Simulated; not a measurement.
Species: At XXXVII. Configuration: [Kr] 4d10 4f3. Calculated with a radial shooting solver on a logarithmic mesh with Libxc functionals: Dirac Kohn-Sham, LB94 model potential, spin-unpolarised, spherical densities, finite nucleus; open shells fill j = l - 1/2 first; Fermi nuclear charge, rms radius 5.5391 fm.

Unscreened Slater integrals over Kohn-Sham orbitals (hartree). Large and small components are both included. Empty in this configuration: 4f7/2.

| integral | value |
|---|---|
| F0(4f5/2,4f5/2) | 2.6209 |
| F2(4f5/2,4f5/2) | 1.3890 |
| F4(4f5/2,4f5/2) | 0.90657 |
| F0(4f5/2,4d5/2) | 2.4878 |
| F2(4f5/2,4d5/2) | 1.2339 |
| F4(4f5/2,4d5/2) | 0.79894 |
| G1(4f5/2,4d5/2) | 1.2634 |
| G3(4f5/2,4d5/2) | 0.86815 |
| G5(4f5/2,4d5/2) | 0.63668 |
| F0(4f5/2,4d3/2) | 2.5186 |
| F2(4f5/2,4d3/2) | 1.2550 |
| G1(4f5/2,4d3/2) | 1.3160 |
| G3(4f5/2,4d3/2) | 0.89849 |
| F0(4f5/2,4p3/2) | 2.4832 |
| F2(4f5/2,4p3/2) | 1.2430 |
| G2(4f5/2,4p3/2) | 0.97392 |
| G4(4f5/2,4p3/2) | 0.71484 |
| F0(4f5/2,4f7/2) | 2.6076 |
| F2(4f5/2,4f7/2) | 1.3838 |
| F4(4f5/2,4f7/2) | 0.90362 |
| G2(4f5/2,4f7/2) | 1.3718 |
| G4(4f5/2,4f7/2) | 0.89612 |
| G6(4f5/2,4f7/2) | 0.65593 |
| F0(4d5/2,4d5/2) | 2.4137 |
| F2(4d5/2,4d5/2) | 1.2306 |
| F4(4d5/2,4d5/2) | 0.83561 |
| F0(4d5/2,4d3/2) | 2.4403 |
| F2(4d5/2,4d3/2) | 1.2409 |
| G2(4d5/2,4d3/2) | 1.2331 |
| G4(4d5/2,4d3/2) | 0.83754 |
| F0(4d5/2,4p3/2) | 2.4080 |
| F2(4d5/2,4p3/2) | 1.2342 |
| G1(4d5/2,4p3/2) | 1.5309 |
| G3(4d5/2,4p3/2) | 0.98003 |
| F0(4d5/2,4f7/2) | 2.4767 |
| F2(4d5/2,4f7/2) | 1.2341 |
| F4(4d5/2,4f7/2) | 0.80096 |
| G1(4d5/2,4f7/2) | 1.2750 |
| G3(4d5/2,4f7/2) | 0.87579 |
| G5(4d5/2,4f7/2) | 0.64223 |
| F0(4d3/2,4d3/2) | 2.4682 |
| F2(4d3/2,4d3/2) | 1.2535 |
| F0(4d3/2,4p3/2) | 2.4340 |
| F2(4d3/2,4p3/2) | 1.2425 |
| G1(4d3/2,4p3/2) | 1.5219 |
| G3(4d3/2,4p3/2) | 0.97723 |
| F0(4d3/2,4f7/2) | 2.5071 |
| F2(4d3/2,4f7/2) | 1.2547 |
| G3(4d3/2,4f7/2) | 0.89772 |
| G5(4d3/2,4f7/2) | 0.65647 |
| F0(4p3/2,4p3/2) | 2.4088 |
| F2(4p3/2,4p3/2) | 1.2549 |
| F0(4p3/2,4f7/2) | 2.4724 |
| F2(4p3/2,4f7/2) | 1.2436 |
| G2(4p3/2,4f7/2) | 0.98223 |
| G4(4p3/2,4f7/2) | 0.72041 |
| F0(4f7/2,4f7/2) | 2.5945 |
| F2(4f7/2,4f7/2) | 1.3790 |
| F4(4f7/2,4f7/2) | 0.90097 |
| F6(4f7/2,4f7/2) | 0.65953 |

The calculation behind this took 0.21 s (wall time) on one thread (processor not recorded).
